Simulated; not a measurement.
Consider the germylene formation by 1,1-elimination: `C[SiH](O)[GeH2][OH]` → `[GeH2]` + `C[SiH](O)O`.

Gas-phase electronic energies from the program, PBE0-D4/def2-TZVP geometries. CBS: MP2 limit from def2 TZ/QZ plus the TZ coupled-cluster correction, frozen cores. Functionals use def2-TZVPP. For Ge outer-core shells are correlated without core-valence functions, which leaves a few kJ/mol of doubt a bond. Scalar relativity is left out up to krypton. Each species was taken in one conformer, which may not be the lowest.

`C[SiH](O)[GeH2][OH]`:

Cartesian coordinates in Å:
```
C -1.688 0.712 -0.240
Si 0.082 0.386 -0.729
O 0.935 1.773 -1.030
Ge 1.248 -0.734 1.031
O 0.388 -2.282 1.351
H -2.253 1.166 -1.058
H -2.176 -0.231 0.025
H -1.741 1.375 0.627
H 0.079 -0.495 -1.938
H 0.676 2.309 -1.781
H 1.176 -0.004 2.383
H 2.725 -1.045 0.696
H 0.548 -2.930 0.662
```

`[GeH2]`:

Z-matrix (Å, degrees):
```
Ge
H 1 1.595
H 1 1.594 2 90.6
```

`C[SiH](O)O`:

```xyz
10

C     0.302   -1.293    0.279
Si   -0.398    0.412    0.089
O     0.741    1.420    0.719
O    -0.760    0.782   -1.474
H     1.262   -1.381   -0.237
H     0.469   -1.524    1.333
H    -0.379   -2.041   -0.133
H    -1.697    0.585    0.785
H     0.524    2.353    0.764
H    -0.064    0.686   -2.125
```

```
             level  ΔE (kJ/mol)
           ωB97M-V         64.8
               PBE         80.4
SCS-MP2/def2-QZVPP         77.3
     MP2/CBS(def2)         88.3
```

Problem. What does CCSD(T)/CBS give? (An estimate is asked.)

Solution. The program gave: +75.9 kJ/mol. The listed levels differ from it by -11.1, 4.5, 1.4, 12.4 kJ/mol.

Largest T1 diagnostic among the species: 0.012.

The D4 term adds +13.2 kJ/mol with B3LYP and +7.5 kJ/mol with PBE0; it sums over pairs of atoms, weighted by their polarisabilities, and B3LYP, whose exchange is more repulsive, gets the larger term. In def2-TZVPP, CCSD(T) changes the Hartree–Fock value by +41.2 kJ/mol (the triples alone add +6.8 kJ/mol) and MP2 changes it by +53.5 kJ/mol.

B3LYP here is the variant with VWN-RPA as its local correlation; programs differ in this.

CCSD(T)/CBS has its own doubt, a few kJ/mol and more with outer-core shells, so smaller differences from it don't rank the levels.

Wall times of runs on species here (3 to 13 atoms): PBE0-D4/def2-TZVPP single point (3 runs), 0.55 to 9 s each on 2 threads, plus one NVIDIA H100 GPU for one of the runs; CCSD(T)/def2-QZVPP single point, 6.5 s on 2 threads; MP2/def2-QZVPP single point (2 runs), 7 to 15 s each on 2 threads, plus one NVIDIA H100 GPU for one of the runs; PBE0-D4/def2-TZVP vibrational analysis (2 runs), 3 s to 1.9 min each on 2 threads. The processor was AMD EPYC 7R13 (where recorded). Some hosts and some GPUs were shared, and the program was a development build.
